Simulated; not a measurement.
Values are calculated unless marked as measured or tabulated.
All-electron atom: Md4.5+ in [Xe] 4f14 5d10 5f(up 6, down 6) 6p6 6s(up 0.5, down 0) (fractional occupations, a model configuration). Level of theory: scalar-relativistic Kohn-Sham, PBEsol, spin-polarised, spherical densities, point nucleus (a radial shooting solver on a logarithmic mesh with Libxc functionals).

Local quantities along the radius. ELF = 1/(1 + alpha^2) is the electron localisation function; alpha = (tau - tau_W)/tau_unif compares the Pauli kinetic energy density with that of the uniform gas (summed over spins). tau is taken from the large components.

r (bohr)    ELF    alpha
0.001192  1.000  0.02146
0.00159   0.999  0.02686
0.002121  0.999  0.03528
0.002852  0.998  0.04981
0.003804  0.994  0.07548
0.005073  0.984   0.1261
0.006766  0.948   0.2352
0.009097  0.805   0.4921
0.01213   0.508   0.9843
0.01618   0.336    1.407
0.02158   0.449    1.108
0.02902   0.691   0.6685
0.0387    0.737   0.5980
0.05162   0.510   0.9809
0.06885   0.356    1.344
0.09257   0.617   0.7875
0.1235    0.664   0.7112
0.1647    0.342    1.388
0.2196    0.535   0.9318
0.2953    0.704   0.6490
0.3938    0.362    1.327
0.5253    0.457    1.091
0.7006    0.641   0.7490
0.9419    0.440    1.128
1.256     0.429    1.153
1.676     0.457    1.090
2.235     0.217    1.900
3.005     0.017    7.534
4.008     0.000    72.47

On this mesh the ELF has minima near r = 0.016, 0.069, 0.16, 0.45, 1.1 bohr, which separate the shells, and maxima near 0.034 (0.74), 0.11 (0.70), 0.30 (0.70), 0.70 (0.64), 1.5 (0.47).

Run time: the run behind this took 0.39 s (wall time) on one thread of Intel Xeon Platinum 8375C. The host was shared with other jobs.
